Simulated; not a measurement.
Np III, 91 electrons, occupied as [Rn] 5f4 7s1 (not the ground configuration). Calculated with a radial shooting solver on a logarithmic mesh with Libxc functionals: scalar-relativistic Kohn-Sham, PBE, spin-unpolarised, spherical densities, finite nucleus; Fermi nuclear charge, rms radius 5.7436 fm.

X-ray form factor f0, the Fourier transform of the density (f0(0) = 91):

sin(theta)/lambda (1/angstrom),f0 (electrons)
0.05,89.836
0.1,86.760
0.15,82.626
0.2,78.130
0.25,73.671
0.3,69.457
0.4,62.062
0.5,55.953
0.6,50.771
0.8,42.336
1,35.886
1.25,29.675
1.5,24.730
2,17.901

The run behind this took 0.17 s on one thread (processor not recorded).
